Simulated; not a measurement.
The magnesium ion Mg5+, configuration [He] 2s2 2p3 (the NIST ground configuration). All-electron calculation, non-relativistic Kohn-Sham, LDA (Slater exchange, Perdew-Wang correlation), spin-polarised, spherical densities, point nucleus; open shells are filled with parallel spins first. Program: a radial shooting solver on a logarithmic mesh with Libxc functionals.

Radial electron density D(r) = 4 pi r^2 rho(r):

r (bohr)  D(r) (e/bohr)  spin D(r)
0.009287         0.9543  -0.000392
0.01162           1.413  -0.000507
0.01465           2.089  -0.000563
0.01833           2.994  -0.000374
0.02312           4.247   0.000551
0.02892           5.786    0.00321
0.03648           7.686     0.0103
0.04563           9.676     0.0262
0.05709           11.55     0.0608
0.072             12.93      0.136
0.09007           13.28      0.278
0.1136            12.34      0.550
0.1421            10.36      0.998
0.1792            7.969       1.72
0.2242            6.408       2.66
0.2828            6.289       3.78
0.3538            7.316       4.68
0.4461            8.264       5.00
0.5582            7.816       4.42
0.7039            5.739       3.09
0.8806            3.176       1.66
1.111             1.193      0.619
1.389            0.3011      0.158
1.752           0.04179     0.0226
2.192          0.003233    0.00185

D(r) has 2 maxima, at r = 0.0859, 0.472 bohr, and minima at 0.255 bohr, inside which lie 2.22 electrons.

Timing: the run behind this took 0.07 s of wall time on one thread (processor not recorded).
